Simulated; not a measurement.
`N[SiH2][SeH]` + `C=CCN` → `C=C([SeH])CN` + `N[SiH3]`  (formal exchange of groups at the Se–Si bond)

Isolated molecules relaxed with PBE0-D4/def2-TZVP; ΔE leaves out vibrations. CBS: MP2 limit from def2 TZ/QZ plus the TZ coupled-cluster correction, frozen cores. This one scheme is used for every species. DFT in def2-TZVPP. B3LYP here is the variant with VWN-RPA as its local correlation; programs differ in this. For Se outer-core shells are correlated without core-valence functions, which leaves a few kJ/mol of doubt a bond. Scalar relativity is left out up to krypton. One conformer a species, not always the lowest.

`N[SiH2][SeH]`:

Cartesian coordinates in Å:
```
N 1.115 0.773 0.024
Si -0.427 0.175 0.461
Se -0.956 -1.972 -0.145
H 1.949 0.295 0.328
H 1.246 1.175 -0.891
H -1.414 1.107 -0.135
H -0.536 0.106 1.937
H -0.977 -1.658 -1.580
```

`C=CCN`:

```xyz
11

C    -0.594    1.639    0.653
C     0.148    0.788   -0.040
C    -0.236   -0.617   -0.364
N     0.781   -1.554    0.102
H    -0.269    2.656    0.839
H    -1.557    1.346    1.060
H     1.112    1.117   -0.428
H    -0.421   -0.683   -1.450
H    -1.181   -0.855    0.133
H     0.543   -2.497   -0.180
H     1.674   -1.341   -0.327
```

`C=C([SeH])CN`:

Cartesian coordinates in Å:
```
C 1.188 0.317 1.495
C 0.606 -0.268 0.454
Se 0.681 -2.157 0.216
C -0.076 0.510 -0.635
N -1.403 -0.005 -0.923
H 1.694 -0.245 2.271
H 1.180 1.398 1.587
H -0.505 -2.142 -0.655
H -0.062 1.570 -0.341
H 0.519 0.418 -1.550
H -2.039 0.185 -0.159
H -1.783 0.418 -1.759
```

`N[SiH3]`:

```xyz
7

N    -0.506   -0.861    0.375
Si    0.321    0.474   -0.327
H    -1.492   -0.788    0.572
H    -0.045   -1.421    1.074
H    -0.469    0.936   -1.498
H     0.529    1.656    0.563
H     1.663    0.004   -0.758
```

CCSD(T)/CBS gives +97.0 kJ/mol.

Task: Another level gave +93.0 kJ/mol. Which?
A. B3LYP-D4/def2-TZVPP
B. MP2/def2-TZVPP
C. PBE0/def2-TZVPP
D. HF/def2-TZVPP

Result: A. B3LYP-D4 93.0, PBE0 99.0, MP2/def2-TZVPP 86.5, HF/def2-TZVPP 112.5 kJ/mol.

Largest T1 diagnostic among the species: 0.010.

The D4 term adds −6.2 kJ/mol with B3LYP and −3.2 kJ/mol with PBE0; it sums over pairs of atoms, weighted by their polarisabilities, and B3LYP, whose exchange is more repulsive, gets the larger term. In def2-TZVPP, CCSD(T) changes the Hartree–Fock value by −22.1 kJ/mol (the triples alone add −4.1 kJ/mol) and MP2 changes it by −26.0 kJ/mol. From PBE to PBE0 (25 % exact exchange), in def2-TZVPP and without D4, ΔE moves by +5.1 kJ/mol.

CCSD(T)/CBS has its own doubt, a few kJ/mol and more with outer-core shells, so smaller differences from it don't rank the levels.

Wall-clock times of runs on species here (7 to 12 atoms): PBE0-D4/def2-TZVPP single point (4 runs), 0.6 to 4.7 s each; B3LYP-D4/def2-TZVPP single point (4 runs), 0.85 to 7.5 s each; PBE0-D4/def2-TZVP relaxation (4 runs), 4 to 92 s each; CCSD(T)/def2-TZVPP single point (4 runs), 3.6 s to 7.2 min each; PBE0-D4/def2-TZVP vibrational analysis (3 runs), 15 s to 2 min each. They ran on 2 to 4 threads of Arm Neoverse V1 or Arm Neoverse V2 (where recorded). Some hosts were shared, so the times are rough. The program was a development build.
